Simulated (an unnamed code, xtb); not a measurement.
**CH2MgTe: which of two structures lies lower**

Structure X: the triplet with the links of `[CH2]1[Mg][Te]1`. Structure Y: a singlet given by its coordinates. Both are isolated molecules in the gas phase, relaxed with B3LYP-D4/def2-TZVP.

X (Å):

```csv
atom,x (Å),y (Å),z (Å)
C,0.5488,-0.3356,0.6851
Mg,0.1302,-0.0462,-1.5576
Te,-0.6477,1.3757,0.7830
H,1.6127,-0.2219,0.8668
H,0.1166,-1.2762,1.0113
```

Y (Å):

```yaml
atoms:
  - { symbol: C, position_ang: [-0.1280, 0.2439, -1.0622] }
  - { symbol: Mg, position_ang: [1.7847, -0.0069, -0.2998] }
  - { symbol: Te, position_ang: [-0.8278, 0.5191, 0.8059] }
  - { symbol: H, position_ang: [-0.8871, 0.3029, -1.8390] }
  - { symbol: H, position_ang: [3.4288, -0.2535, -0.0090] }
```

Close contacts (Å): C1–Mg2 2.07, C1–Te3 2.01, Mg2–Te3 2.89, C1–H4 1.09, Mg2–H5 1.69.

Problem. Estimate which is lower in electronic energy at CCSD(T)/def2-TZVPP, and by roughly how much.

Solution. The CCSD(T)/def2-TZVPP calculation puts structure X lower, by 6.0 kcal/mol.

Level by level:

```json
{"level": "B3LYP-D4/def2-TZVP", "geometry": "B3LYP-D4/def2-TZVP", "E(Y) − E(X) (kcal/mol)": "+9.0", "departure from the last row (kcal/mol)": "+3.0", "job, with rough time for the two": "optimisation, 86 s"}
{"level": "HF/def2-TZVPP", "geometry": "B3LYP-D4/def2-TZVP", "E(Y) − E(X) (kcal/mol)": "+23.3", "departure from the last row (kcal/mol)": "+17.3", "job, with rough time for the two": "part of the CCSD(T) run"}
{"level": "MP2/def2-TZVPP", "geometry": "B3LYP-D4/def2-TZVP", "E(Y) − E(X) (kcal/mol)": "+8.0", "departure from the last row (kcal/mol)": "+2.0", "job, with rough time for the two": "part of the CCSD(T) run"}
{"level": "CCSD(T)/def2-TZVPP", "geometry": "B3LYP-D4/def2-TZVP", "E(Y) − E(X) (kcal/mol)": "+6.0", "departure from the last row (kcal/mol)": "", "job, with rough time for the two": "single point, 2.7 min"}
```

The levels shown agree on the order. The largest departure from CCSD(T)/def2-TZVPP is that of HF/def2-TZVPP, 17.3 kcal/mol. At CCSD(T)/def2-TZVPP a singlet with the links of X lies below this triplet. Levels run at GFN2-xTB geometries aren't shown.

With harmonic frequencies from B3LYP-D4/def2-TZVP (ideal gas, rigid rotor, one conformer each, 298.15 K, 1 atm): on the last row, ΔE + ΔZPE = +3.0, ΔH = +3.0, ΔG = +3.9 kcal/mol.

The T1 diagnostic of structure Y is large, so the coupled-cluster value is less sure. Open shells are spin-unrestricted. The correlated steps freeze 6 core orbitals; the filled d shell of Te is correlated; the last core shell of Mg is correlated, in a basis made for valence electrons. Atoms past krypton carry core potentials in the def2 sets and no spin–orbit term is included. ΔG holds the spin degeneracy. Programs: unnamed code; the last row on 2 threads of Intel(R) Xeon(R) Processor @ 2.70GHz on a shared host.

Run times: on 2 threads of Intel Xeon at 2.7 GHz. The machines were shared with other jobs. The unnamed code was a development build.
